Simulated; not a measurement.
`B[CH2][GeH2][CH3]` + `[CH3][ZnH]` → `B[CH2][Zn][CH3]` + `[CH3][GeH3]`  (formal exchange of groups at a C–Ge bond)

Computed with an electronic-structure code on PBE0-D4/def2-TZVP structures; ΔE is electronic, products minus reactants. CBS: MP2 limit from def2 TZ/QZ plus the TZ coupled-cluster correction, frozen cores. DFT in def2-TZVPP. For Ge outer-core shells are correlated without core-valence functions, which leaves a few kJ/mol of doubt a bond. Scalar relativity is left out up to krypton. One conformer a species, not always the lowest.

`B[CH2][GeH2][CH3]`:

```xyz
13

B     0.306    0.895    1.809
C     0.051   -0.518    1.306
Ge   -0.740    0.070   -0.445
C     0.440   -0.479   -1.895
H     1.309    1.478    1.503
H    -0.530    1.483    2.437
H     0.914   -1.125    1.028
H    -0.715   -1.110    1.804
H    -0.903    1.607   -0.463
H    -2.143   -0.550   -0.567
H     0.537   -1.565   -1.912
H     0.047   -0.145   -2.856
H     1.428   -0.040   -1.750
```

`[CH3][ZnH]`:

Cartesian coordinates in Å:
```
C -0.135 -0.514 0.468
Zn 0.235 0.896 -0.815
H -1.190 -0.517 0.755
H 0.101 -1.497 0.051
H 0.459 -0.385 1.376
H 0.529 2.017 -1.835
```

`B[CH2][Zn][CH3]`:

```xyz
11

B     1.603   -0.826   -1.025
C     0.879   -1.449    0.127
Zn   -0.372    0.106    0.296
C    -1.654    1.531    0.588
H     2.522   -0.072   -0.841
H     1.215   -0.981   -2.153
H     0.190   -2.281   -0.040
H     1.342   -1.481    1.116
H    -2.383    1.565   -0.225
H    -1.147    2.499    0.630
H    -2.195    1.388    1.526
```

`[CH3][GeH3]`:

Cartesian coordinates in Å:
```
C -0.462 0.073 -0.924
Ge 0.409 -0.065 0.818
H -1.431 -0.427 -0.903
H -0.617 1.120 -1.188
H 0.154 -0.393 -1.694
H -0.461 0.588 1.907
H 1.775 0.645 0.793
H 0.633 -1.541 1.191
```

Question: Is it downhill or uphill in electronic energy at CCSD(T)/CBS, and by how much? (An estimate is asked.)

Answer: The calculation gave: Downhill: ΔE = -0.30 eV.

Question: What do these levels give: PBE-D4, PBE0-D4, B2PLYP, r2SCAN, PBE0, HF/def2-TZVPP, MP2/def2-TZVPP, SCS-MP2/def2-TZVPP, CCSD/def2-TZVPP, HF/CBS(def2), MP2/CBS(def2), CCSD/CBS(def2)? (An estimate is asked.)

Answer: Computed: PBE-D4 -0.29, PBE0-D4 -0.29, B2PLYP -0.33, r2SCAN -0.31, PBE0 -0.32, HF/def2-TZVPP -0.28, MP2/def2-TZVPP -0.30, SCS-MP2/def2-TZVPP -0.29, CCSD/def2-TZVPP -0.28, HF/CBS(def2) -0.29, MP2/CBS(def2) -0.31, CCSD/CBS(def2) -0.29 eV.

Largest T1 diagnostic among the species: 0.014.

The D4 term adds +0.06 eV with B3LYP and +0.03 eV with PBE0; it sums over pairs of atoms, weighted by their polarisabilities, and B3LYP, whose exchange is more repulsive, gets the larger term.

B3LYP here is the variant with VWN-RPA as its local correlation; programs differ in this.

Wall times of runs on species here (6 to 13 atoms): PBE-D4/def2-TZVPP single point (4 runs), 0.9 to 2.6 s each; PBE0-D4/def2-TZVPP single point (4 runs), 1 to 2.9 s each; PBE0-D4/def2-TZVP relaxation (4 runs), 3.7 to 84 s each; PBE0-D4/def2-TZVP vibrational analysis (2 runs), 20 to 84 s each; CCSD(T)/def2-TZVPP single point (2 runs), 32 s to 3.1 min each. They ran on 2 to 4 threads of Arm Neoverse V2 or Intel Xeon Platinum 8488C (where recorded). Some hosts were shared, so the times are rough. The program was a development build.
